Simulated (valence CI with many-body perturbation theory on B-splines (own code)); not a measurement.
## E1 transitions of Lr22+

Calculated by valence CI with perturbative core correlation (CI+MBPT): three valence electrons over a frozen Dirac-Fock core [Xe] 4f14 5d10, radial functions for each j: 7 s, 7 p, 7 d, 7 f, 4 g, 2 h, with the one-electron correlation potential Σ1, the two-electron term Σ2, the three-electron term Σ3, Breit, model QED; selected CI, second order for the rest, scaled by the run's own slope (own B-spline code, finite nucleus).

No measured spectrum was set against this ion. As an estimate, terms of the open shell hold to a few per cent of their energy, and close levels can change places; configurations with another count of f electrons can be misplaced by thousands of cm⁻¹. Excitations out of the core, of the other parity, are not computed and may begin above about 127 eV (a cautious bound); beyond it only levels of the ground parity were kept, without lifetimes.

Lines 201 to 250 of 496 in falling wavelength, among levels below 1021100 cm⁻¹, chosen from the strongest by gf and those to the six lowest levels. Wavelengths and rates use the calculated energies, so an error of 3000 cm⁻¹ moves a line at 15.87 nm by 0.48 % and its rate by three times that or more. Electric multipoles are in the length gauge, E1 and E2 with the static RPA response of the core. Weak lines are less certain than strong ones. Lines between different terms over intervals too small for the method are left out, as are lines whose strength nearly cancels. The highest levels of a list are the least certain.

Levels are named by their leading jj configuration (3d3/2^4 stands for four electrons in 3d with j = 3/2), which in mixed levels can hold well under half, so a name can repeat and another be missing. Letters in brackets count levels of one name in rising energy.

| λ vac (nm) | Upper | Lower | A (s⁻¹) | log gf | Branch % |
| --- | --- | --- | --- | --- | --- |
| 15.87 | (5f5/2 5f7/2 6p3/2) J=5/2 [d] | (5f7/2^2 6s) J=7/2 | 7.34e+09 | -0.78 | 6.7 |
| 15.87 | (5f5/2 5f7/2 6p3/2) J=3/2 [b] | (5f5/2 5f7/2 6s) J=1/2 | 1.83e+10 | -0.56 | 17.0 |
| 15.81 | (5f7/2^2 6p3/2) J=7/2 [a] | (5f7/2^2 6s) J=5/2 | 1.87e+10 | -0.25 | 17.5 |
| 15.80 | (5f5/2 5f7/2 6p3/2) J=11/2 [b] | (5f5/2 5f7/2 6s) J=13/2 | 4.16e+09 | -0.73 | 3.9 |
| 15.79 | (5f5/2^2 6p3/2) J=3/2 [b] | (5f5/2 5f7/2 6s) J=3/2 [a] | 2.25e+10 | -0.47 | 20.4 |
| 15.79 | (5f7/2^2 6p3/2) J=11/2 [a] | (5f7/2^2 6s) J=11/2 | 1.12e+10 | -0.30 | 10.5 |
| 15.76 | (5f7/2 6s 6p3/2) J=5/2 [a] | (5f7/2 6s^2) J=7/2 | 1.25e+09 | -1.55 | 3.3 |
| 15.75 | (5f5/2^2 6p3/2) J=7/2 [a] | (5f5/2^2 6s) J=9/2 | 2.04e+10 | -0.22 | 18.7 |
| 15.75 | (5f5/2 5f7/2 6p3/2) J=7/2 [a] | (5f5/2 5f7/2 6s) J=7/2 [b] | 2.12e+10 | -0.20 | 19.2 |
| 15.74 | (5f5/2 5f7/2 6p3/2) J=1/2 [a] | (5f5/2 5f7/2 6s) J=3/2 [a] | 6.73e+10 | -0.30 | 62.4 |
| 15.72 | (5f5/2 5f7/2 6p3/2) J=13/2 [b] | (5f5/2 5f7/2 6s) J=11/2 [b] | 4.35e+10 | 0.35 | 40.9 |
| 15.72 | (5f5/2 5f7/2 6p3/2) J=11/2 [c] | (5f5/2 5f7/2 6s) J=11/2 [b] | 5.83e+10 | 0.41 | 53.2 |
| 15.72 | (5f7/2^2 6p3/2) J=13/2 | (5f7/2^2 6s) J=13/2 | 5.76e+10 | 0.47 | 54.1 |
| 15.71 | (5f5/2 5f7/2 6p3/2) J=9/2 [a] | (5f5/2 5f7/2 6s) J=7/2 [a] | 2.53e+10 | -0.03 | 23.5 |
| 15.71 | (5f5/2^2 6p3/2) J=5/2 [a] | (5f5/2^2 6s) J=5/2 | 5.68e+09 | -0.90 | 5.0 |
| 15.71 | (5f7/2^2 6p3/2) J=9/2 [a] | (5f7/2^2 6s) J=9/2 | 2.30e+10 | -0.07 | 21.2 |
| 15.70 | (5f5/2 5f7/2 6p3/2) J=3/2 [a] | (5f5/2 5f7/2 6s) J=5/2 [a] | 7.86e+10 | 0.07 | 71.6 |
| 15.70 | (5f5/2 5f7/2 6p3/2) J=7/2 [a] | (5f5/2 5f7/2 6s) J=5/2 [a] | 1.63e+10 | -0.32 | 14.8 |
| 15.70 | (5f5/2^2 6p3/2) J=9/2 | (5f5/2^2 6s) J=9/2 | 5.89e+10 | 0.34 | 54.8 |
| 15.70 | (5f5/2 5f7/2 6p3/2) J=7/2 [b] | (5f5/2 5f7/2 6s) J=7/2 [b] | 2.87e+10 | -0.07 | 26.6 |
| 15.69 | (5f7/2^2 6p3/2) J=1/2 | (5f7/2^2 6s) J=3/2 | 7.46e+10 | -0.26 | 70.7 |
| 15.68 | (5f5/2 5f7/2 6p3/2) J=9/2 [a] | (5f5/2 5f7/2 6s) J=9/2 [a] | 1.84e+10 | -0.17 | 17.1 |
| 15.68 | (5f7/2^2 6p3/2) J=5/2 [a] | (5f7/2^2 6s) J=7/2 | 7.28e+10 | 0.21 | 66.9 |
| 15.67 | (5f7/2^2 6p3/2) J=9/2 [b] | (5f7/2^2 6s) J=7/2 | 2.43e+10 | -0.05 | 22.4 |
| 15.67 | (5f5/2 6p1/2 6p3/2) J=5/2 [a] | (5f5/2 6s 6p1/2) J=3/2 | 1.60e+10 | -0.45 | 11.8 |
| 15.66 | (5f5/2 5f7/2 6p3/2) J=11/2 [a] | (5f5/2 5f7/2 6s) J=9/2 [a] | 5.45e+10 | 0.38 | 51.4 |
| 15.66 | (5f5/2^2 6p3/2) J=3/2 [a] | (5f5/2^2 6s) J=5/2 | 1.70e+10 | -0.60 | 15.5 |
| 15.66 | (5f5/2 5f7/2 6p3/2) J=5/2 [a] | (5f5/2 5f7/2 6s) J=7/2 [b] | 3.45e+10 | -0.12 | 31.3 |
| 15.66 | (5f5/2 5f7/2 6p3/2) J=7/2 [a] | (5f5/2 5f7/2 6s) J=9/2 [b] | 1.35e+10 | -0.40 | 12.2 |
| 15.64 | (5f7/2^2 6p3/2) J=11/2 [b] | (5f7/2^2 6s) J=11/2 | 6.15e+10 | 0.43 | 56.6 |
| 15.63 | (5f5/2 5f7/2 6p3/2) J=11/2 [b] | (5f5/2 5f7/2 6s) J=9/2 [b] | 6.76e+10 | 0.47 | 63.7 |
| 15.62 | (5f7/2^2 6p3/2) J=11/2 [a] | (5f7/2^2 6s) J=13/2 | 3.66e+09 | -0.79 | 3.5 |
| 15.62 | (5f5/2 5f7/2 6p3/2) J=3/2 [b] | (5f5/2 5f7/2 6s) J=3/2 [b] | 6.74e+09 | -1.01 | 6.2 |
| 15.61 | (5f5/2 5f7/2 6p3/2) J=3/2 [c] | (5f5/2 5f7/2 6s) J=1/2 | 3.52e+10 | -0.29 | 33.0 |
| 15.61 | (5f5/2 5f7/2 6p3/2) J=5/2 [a] | (5f5/2 5f7/2 6s) J=5/2 [a] | 1.07e+10 | -0.63 | 9.7 |
| 15.61 | (5f7/2 6p1/2 6p3/2) J=7/2 [a] | (5f7/2 6s 6p1/2) J=7/2 [b] | 5.07e+09 | -0.83 | 3.8 |
| 15.61 | (5f5/2 5f7/2 6p3/2) J=7/2 [b] | (5f5/2 5f7/2 6s) J=9/2 [b] | 1.57e+10 | -0.34 | 14.5 |
| 15.60 | (5f5/2 5f7/2 6p3/2) J=9/2 [a] | (5f5/2 5f7/2 6s) J=11/2 [a] | 2.01e+10 | -0.13 | 18.7 |
| 15.59 | (5f7/2 6p1/2 6p3/2) J=9/2 [a] | (5f7/2 6s 6p1/2) J=7/2 [b] | 4.16e+09 | -0.82 | 3.2 |
| 15.57 | (5f5/2 5f7/2 6p3/2) J=9/2 [c] | (5f5/2 5f7/2 6s) J=7/2 [b] | 5.06e+10 | 0.26 | 47.5 |
| 15.57 | (5f5/2 5f7/2 6p3/2) J=11/2 [a] | (5f5/2 5f7/2 6s) J=11/2 [a] | 3.75e+10 | 0.21 | 35.4 |
| 15.57 | (5f5/2^2 6p3/2) J=5/2 [a] | (5f5/2^2 6s) J=3/2 | 4.63e+09 | -1.00 | 4.1 |
| 15.57 | (5f7/2 6p1/2 6p3/2) J=7/2 [a] | (5f7/2 6s 6p1/2) J=5/2 | 2.87e+10 | -0.08 | 21.8 |
| 15.56 | (5f5/2^2 6p3/2) J=7/2 [a] | (5f5/2^2 6s) J=7/2 | 6.50e+10 | 0.28 | 59.6 |
| 15.56 | (5f5/2 5f7/2 6p3/2) J=5/2 [b] | (5f5/2 5f7/2 6s) J=7/2 [b] | 2.74e+10 | -0.22 | 25.8 |
| 15.56 | (5f7/2^2 6p3/2) J=7/2 [a] | (5f7/2^2 6s) J=7/2 | 6.25e+10 | 0.26 | 58.3 |
| 15.55 | (5f7/2 6p1/2 6p3/2) J=5/2 [a] | (5f7/2 6s 6p1/2) J=5/2 | 5.59e+10 | 0.09 | 48.6 |
| 15.55 | (5f5/2 6p1/2 6p3/2) J=7/2 [b] | (5f7/2 6s 6p1/2) J=7/2 [a] | 6.67e+09 | -0.71 | 5.8 |
| 15.54 | (5f5/2 6p1/2 6p3/2) J=7/2 [a] | (5f5/2 6s 6p1/2) J=7/2 | 5.13e+10 | 0.17 | 47.9 |
| 15.53 | (5f5/2 6p1/2 6p3/2) J=5/2 [a] | (5f5/2 6s 6p1/2) J=7/2 | 1.98e+10 | -0.37 | 14.7 |

Time and hardware: the calculation behind this needed 2 min of wall time on one thread of Intel Xeon at 2.3 GHz. The host was shared with other jobs.
